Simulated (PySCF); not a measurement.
**From a computed spectrum to the compound**

A species of 5 atoms with charge 1 has these harmonic modes (BP86, small Gaussian bases with core potentials, PySCF 2.14.0):

```tsv
cm⁻¹	km/mol	symmetry
65	4.2	πu
65	4.2	πu
208	0.0	πg
208	0.0	πg
291	1.6	πu
291	1.6	πu
381	0.0	σg+
470	24.7	σu+
2205	0.0	σg+
2211	278.5	σu+
```

Which species is it, and in which structure?

[Tl(CN)2]+ (singlet):
```xyz
5

Tl    0.0000    0.0000    0.0000
C     2.0531    0.0000    0.0000
N     3.2298    0.0000    0.0000
C    -2.0531    0.0000    0.0000
N    -3.2298    0.0000    0.0000
```
Ideal gas at 298.15 K and 1 bar: S = 324.0 J/(mol K), Cp = 86.9 J/(mol K), H − H(0 K) = 19.6 kJ/mol (rigid rotor, harmonic modes, spin degeneracy alone). 
 The answer isn't unique; the calculation gave this one.

The PySCF run behind this (5 atoms in its input) took 18 s of wall time on 2 threads of Arm Neoverse V1. The host was shared, so the time is rough.
